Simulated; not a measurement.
Species: Mn4+. Configuration: [Ar] 3d3.

All-electron calculation, Dirac Kohn-Sham, PBE, spin-unpolarised, spherical densities, finite nucleus; open shells fill j = l - 1/2 first; Fermi nuclear charge, rms radius 3.7057 fm. Program: a radial shooting solver on a logarithmic mesh with Libxc functionals.

Energy parts (eV):
part                      energy
total                 -31412.276
kinetic                31819.696
electron-nucleus      -73828.188
Hartree                11965.527
exchange-correlation   -1369.312

Orbitals (lengths in bohr, moments of r in powers of bohr; <r^-3> diverges for s and p1/2):
orbital,occ.,eigenvalue (eV),<r^-3>
1s1/2,2,-6487.179,-
2s1/2,2,-803.8115,-
2p1/2,2,-696.9493,-
2p3/2,4,-686.5253,408.9
3s1/2,2,-142.4457,-
3p1/2,2,-111.5045,-
3p3/2,4,-110.1432,53.77
3d3/2,3,-60.7836,5.402
3d5/2,0,-60.6239,5.326
4s1/2,0,-42.2461,-
4p1/2,0,-34.5576,-
4p3/2,0,-34.3434,8.500

The highest occupied level is 3d3/2 at -60.784 eV. For comparison, the ionisation energy in NIST's Atomic Spectra Database is 72.4 eV (semi-empirical). In exact Kohn-Sham theory the highest level is minus the ionisation energy, but local and semilocal functionals leave it too shallow, through self-interaction and a potential that decays too fast; potentials with the right tail come closer. Summed over all electrons, <r^2> = 11.01 bohr^2, which gives a Langevin (diamagnetic) susceptibility term of -8.72 x 10^-6 cm^3/mol. The density falls to 0.001 e/bohr^3 at r = 2.53 bohr.

Beside tabulated values, note that spin-unpolarised runs miss the spin-polarisation part of the exchange energy of open shells.

Timing: the calculation behind this needed 0.18 s of wall time on one thread (processor not recorded).
